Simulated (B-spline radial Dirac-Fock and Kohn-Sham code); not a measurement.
## How the binding energies of Bh¹⁰⁶⁺ add up

System: bohrium as Bh¹⁰⁶⁺ in the configuration 1s1 (predicted ground configuration); nuclear rms radius 5.9733 fm (A = 270).

Input file task.json (cfg lists n, l and occupation; rrms is the nuclear radius in fm):

```json
{"items": [{
  "Z": 107,
  "q": 106,
  "cfg": [[1, 0, 1]],
  "A": 270,
  "rrms": 5.9733,
  "do": ["binding"]
}]}
```

Run with: `python xray_run.py task.json out`

The computed values come from a radial finite-basis atomic code: ΔSCF Dirac-Fock with Breit, self-energy and vacuum polarisation, finite nucleus, configuration average. Electron correlation is not included. Energies are counted from the vacuum level.

All terms are in eV, carry their sign (relaxation lowers the binding energy) and add up to the binding energy; ⟨r⟩ is the mean radius of the orbital in the initial state.

| subshell | −ε (Koopmans) | relaxation | Breit | self-energy | vacuum polarisation | binding energy | ⟨r⟩ (bohr) |
| --- | --- | --- | --- | --- | --- | --- | --- |
| K | 190781.0 | 0.00 | 0.00 | -682.13 | 219.46 | 190318.3 | 0.011 |

For the deepest level, K (1s), the Breit terms make up 0.000 % of the binding energy, QED -0.243 % and orbital relaxation 0.000 %.

Going to the tabulated ground configuration of the next ion removes an electron from K (1s), computed at 190318.3 eV. NIST lists 190329 ± 12 eV as the ionisation energy of this species (theoretical), +10.70 eV from the computed value, within the stated uncertainty.
